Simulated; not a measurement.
Cost against result

Saddle point of CH$_{4}$OSSi, closed shell (CH₄OSSi ([O][C]([SiH3])[SH]) → CH₄OSSi ([OH][C]([SiH3])[S]); bonds formed: H1–O5; bonds broken: H1–S2), PBE0-D4/def2-TZVP structure:

```
8
angstrom
H -0.0448 -0.8638 -2.2227
S 0.5308 -1.8493 -1.0479
C 0.0125 -0.2956 -0.6364
Si -0.0134 0.5171 1.0877
O -0.3969 0.3204 -1.6632
H -1.4346 0.7735 1.4213
H 0.7384 1.7898 0.9852
H 0.6078 -0.3922 2.0761
```

Barriers are electronic and count from the start structure reached by relaxing down the imaginary mode.

Basis: as named in each row; cores frozen in the correlated methods. B3LYP uses VWN-RPA correlation. Extrapolation: Hartree–Fock as exp(−7.88 √X), correlation as X^−2.97.

Times are rough, for one single point on 4 threads of a shared host (Arm Neoverse V1).

The estimate by CCSD(T) at an estimated basis limit (MP2 extrapolated from triple and quadruple zeta, plus CCSD(T) − MP2 in triple zeta) is 29.61 kcal/mol.

```
      method       basis  time (s)  barrier (kcal/mol)  method less estimate
          HF      STO-3G   under 1               60.05                 30.44
      PBE-D4      STO-3G   under 1               23.87                 -5.74
       SPW92    def2-SVP   under 1               20.02                 -9.59
      PBE-D4    def2-SVP   under 1               24.99                 -4.62
    B3LYP-D4       6-31G   under 1               32.62                  3.01
     PBE0-D4    def2-SVP   under 1               28.72                 -0.89
       SPW92  def2-TZVPP   under 1               21.07                 -8.53
      PBE-D4  def2-TZVPP         1               25.80                 -3.81
     BLYP-D4  def2-TZVPP         1               28.90                 -0.71
     CCSD(T)    def2-SVP         2               31.76                  2.15
    BHLYP-D4  def2-TZVPP         2               35.45                  5.84
    B3LYP-D4  def2-TZVPP         2               31.22                  1.61
     PBE0-D4  def2-TZVPP         2               29.10                 -0.50
CAM-B3LYP-D4  def2-TZVPP         2               31.62                  2.01
   r2SCAN-D4  def2-TZVPP         3               28.44                 -1.17
  RPA on PBE  def2-TZVPP         3               29.43                 -0.17
     wB97M-V    def2-SVP         3               29.66                  0.05
  r2SCAN0-D4  def2-TZVPP         3               30.63                  1.03
      B2PLYP  def2-TZVPP         3               30.01                  0.40
    PBE-QIDH  def2-TZVPP         4               29.68                  0.07
     wB97X-V  def2-TZVPP         5               31.84                  2.23
      B97M-V  def2-TZVPP         5               31.24                  1.63
     wB97M-V  def2-TZVPP         6               30.58                  0.97
         MP2  def2-QZVPP        12               27.43                 -2.17
     CCSD(T)  def2-TZVPP        41               30.23                  0.62
```

All methods are single points on the PBE0-D4 structures.

No T1 diagnostic of these runs exceeds 0.022.

Labels in which every atom is bracketed show which atoms are joined, not bond orders.
